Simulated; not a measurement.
Values are calculated unless marked as measured or tabulated.
Task: All-electron atom: the polonium ion Po74+ in [Ne] (the NIST ground configuration). Code: a radial shooting solver on a logarithmic mesh with Libxc functionals. Model: Dirac Kohn-Sham, exchange-only PBE, spin-unpolarised, spherical densities, finite nucleus; Fermi nuclear charge, rms radius 5.5628 fm.

Spin-orbit splittings of the eigenvalues, e(l+1/2) - e(l-1/2), with zeta = 2 splitting/(2l+1) and mean radii in bohr:

shell  occ.  splitting (eV)  zeta (eV)  <r> j=l-1/2  <r> j=l+1/2
2p        6            2544       1696      0.05203      0.06082
3p        0               ?          ?       0.1430       0.1558

Estimate the 3p splitting.

Result: 709.9 eV (zeta = 473.3 eV).

Cost: the calculation behind this took 0.03 s of wall time on one thread (processor not recorded).
